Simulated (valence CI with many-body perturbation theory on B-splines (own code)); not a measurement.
# E1 transitions of Np⁴⁺

Method: relativistic CI+MBPT: three valence electrons over a frozen Dirac-Fock core [Rn], a basis of 8 s, 8 p, 9 d, 9 f, 6 g, 3 h, 2 i functions for each j, with the one-electron correlation potential Σ1 (screened to all orders), the two-electron term Σ2, the three-electron term Σ3, Breit, model QED; the open f shell's mean field enters the energy denominators; selected single and double excitations, second order for the rest, scaled by the run's own slope (own B-spline code, finite nucleus).

With an open or low-lying f shell, different configurations can be misplaced against each other by up to about 5,000 cm⁻¹. No measured levels were compared; by estimate terms of the open shell hold to a few per cent of their energy, and close levels can change places. Core correlation moves these levels by up to 41000 cm⁻¹, and in measured spectra 5 to 20 % of such shifts remained as error; rates that hang on mixing are uncertain with them.

Lines 101 to 150 of 170 in falling wavelength, among levels below 90678 cm⁻¹, chosen from the strongest by gf and those to the six lowest levels. Wavelengths and rates use the calculated energies, so an error of 2000 cm⁻¹ moves a line at 1380 Å by 2.8 % and its rate by three times that or more. Electric multipoles are in the length gauge, E1 and E2 with the static RPA response of the core. Weak lines are less certain than strong ones. Lines between different terms over intervals too small for the method are left out, as are lines whose strength nearly cancels. Where a level lies close to another of its J and parity, the split of strength between their lines is uncertain. The highest levels of a list are the least certain.

Names give the largest LS component (configuration and term), which can be under half, so a name can repeat, a term be missing and a line seem to break the LS rules; names also repeat where a configuration has a term twice. Letters in brackets count levels of one name in rising energy.

```tsv
λ vac (Å)	Upper	Lower	A (s⁻¹)	log gf	Branch %
1380	5f2 6d 4P_1/2	5f3 4S°_3/2	1.31e+08	-1.12	75.2
1379	5f2 6d 4H_9/2 [b]	5f3 2H°_9/2 [a]	6.18e+07	-0.75	27.3
1376	5f2 6d 4F_3/2 [b]	5f3 4F°_5/2	2.92e+06	-2.48	1.5
1373	5f2 6d 4I_9/2	5f3 4I°_9/2	1.44e+08	-0.39	94.4
1367	5f2 6d 4G_7/2 [b]	5f3 4F°_7/2	9.23e+07	-0.68	52.4
1367	5f2 6d 4G_7/2 [b]	5f3 4G°_5/2	5.95e+06	-1.87	3.4
1363	5f2 6d 4G_9/2	5f3 4F°_7/2	6.86e+06	-1.72	5.1
1362	5f2 6d 2H_11/2	5f3 4I°_11/2	4.42e+07	-0.83	63.2
1362	5f2 6d 2H_9/2	5f3 4I°_11/2	4.90e+06	-1.87	6.5
1359	5f2 6d 2F_7/2 [a]	5f3 4F°_5/2	1.38e+06	-2.52	1.2
1359	5f2 6d 4F_5/2	5f3 4F°_7/2	2.04e+07	-1.47	9.9
1359	5f2 6d 4F_5/2	5f3 4G°_5/2	7.19e+07	-0.92	35.0
1355	5f2 6d 4F_5/2	5f3 4S°_3/2	6.23e+06	-1.99	3.0
1353	5f2 6d 2F_7/2 [b]	5f3 4F°_7/2	2.15e+07	-1.33	8.6
1350	5f2 6d 2F_5/2	5f3 4F°_5/2	5.16e+06	-2.07	3.3
1349	5f2 6d 2F_7/2 [a]	5f3 2H°_9/2 [a]	2.49e+07	-1.27	21.6
1349	5f2 6d 4G_5/2 [b]	5f3 4F°_3/2	3.79e+06	-2.21	4.3
1348	5f2 6d 4D_3/2	5f3 4F°_5/2	6.23e+07	-1.17	35.7
1347	5f2 6d 4K_13/2	5f3 4I°_11/2	1.24e+07	-1.33	96.2
1343	5f2 6d 2I_13/2	5f3 4I°_15/2	9.33e+06	-1.45	21.0
1342	5f2 6d 4H_9/2 [c]	5f3 2H°_9/2 [a]	6.05e+07	-0.79	16.5
1334	5f2 6d 4G_5/2 [c]	5f3 4F°_3/2	1.14e+07	-1.74	7.6
1333	5f2 6d 4F_3/2 [c]	5f3 4G°_5/2	1.57e+07	-1.78	6.0
1332	5f2 6d 4F_7/2	5f3 4F°_7/2	5.33e+07	-0.95	35.8
1331	5f2 6d 4G_11/2	5f3 2H°_9/2 [a]	2.60e+04	-4.08	0.0
1329	5f2 6d 4G_7/2 [b]	5f3 4F°_5/2	2.54e+06	-2.27	1.4
1328	5f2 6d 4F_3/2 [a]	5f3 4F°_3/2	1.43e+08	-0.82	67.2
1328	5f2 6d 4I_13/2	5f3 4I°_13/2	1.46e+08	-0.27	88.8
1325	5f2 6d 4I_11/2	5f3 4I°_11/2	1.24e+08	-0.41	88.6
1321	5f2 6d 4F_5/2	5f3 4F°_5/2	6.08e+07	-1.02	29.6
1319	5f2 6d 4G_7/2 [b]	5f3 2H°_9/2 [a]	1.89e+05	-3.40	0.1
1315	5f2 6d 2F_7/2 [b]	5f3 4F°_5/2	7.58e+06	-1.80	3.0
1315	5f2 6d 4G_9/2	5f3 2H°_9/2 [a]	1.68e+07	-1.36	12.5
1306	5f2 6d 2F_7/2 [b]	5f3 2H°_9/2 [a]	1.68e+08	-0.46	67.3
1305	5f2 6d 4H_7/2 [a]	5f3 4I°_9/2	6.16e+06	-1.90	20.1
1304	5f2 6d 4G_11/2	5f3 4I°_13/2	3.35e+05	-2.99	0.5
1304	5f2 6d 4K_15/2	5f3 4I°_13/2	1.40e+07	-1.24	69.5
1303	5f2 6d 4F_3/2 [b]	5f3 4F°_3/2	7.05e+07	-1.14	37.1
1297	5f2 6d 4F_3/2 [c]	5f3 4F°_5/2	1.62e+08	-0.79	62.1
1295	5f2 6d 4F_7/2	5f3 4F°_5/2	1.31e+07	-1.58	8.8
1292	5f2 6d 4H_9/2 [a]	5f3 4I°_11/2	8.77e+06	-1.66	22.0
1280	5f2 6d 2F_5/2	5f3 4F°_3/2	3.99e+05	-3.23	0.3
1278	5f2 6d 4D_3/2	5f3 4F°_3/2	2.51e+06	-2.61	1.4
1275	5f2 6d 4P_1/2	5f3 4F°_3/2	2.40e+07	-1.93	13.7
1267	5f2 6d 2I_13/2	5f3 4I°_13/2	1.08e+07	-1.44	24.2
1266	5f2 6d 4H_11/2	5f3 4I°_13/2	1.62e+07	-1.33	26.5
1262	5f2 6d 4H_9/2 [b]	5f3 4I°_11/2	1.47e+08	-0.45	65.0
1260	5f2 6d 2H_11/2	5f3 4I°_9/2	2.26e+06	-2.19	3.2
1260	5f2 6d 2H_9/2	5f3 4I°_9/2	1.87e+07	-1.35	25.0
1253	5f2 6d 4F_5/2	5f3 4F°_3/2	1.19e+07	-1.78	5.8
```

How does gf follow from A for the line at 1380 Å?

gf = 1.4992 × (2J+1)_upper × A / σ², with σ = 72456 cm⁻¹ and 2J+1 = 2: gf = 0.0751.

Cost: the calculation behind this needed 5.2 min on one thread of Intel Xeon at 2.3 GHz. The host was shared with other jobs.
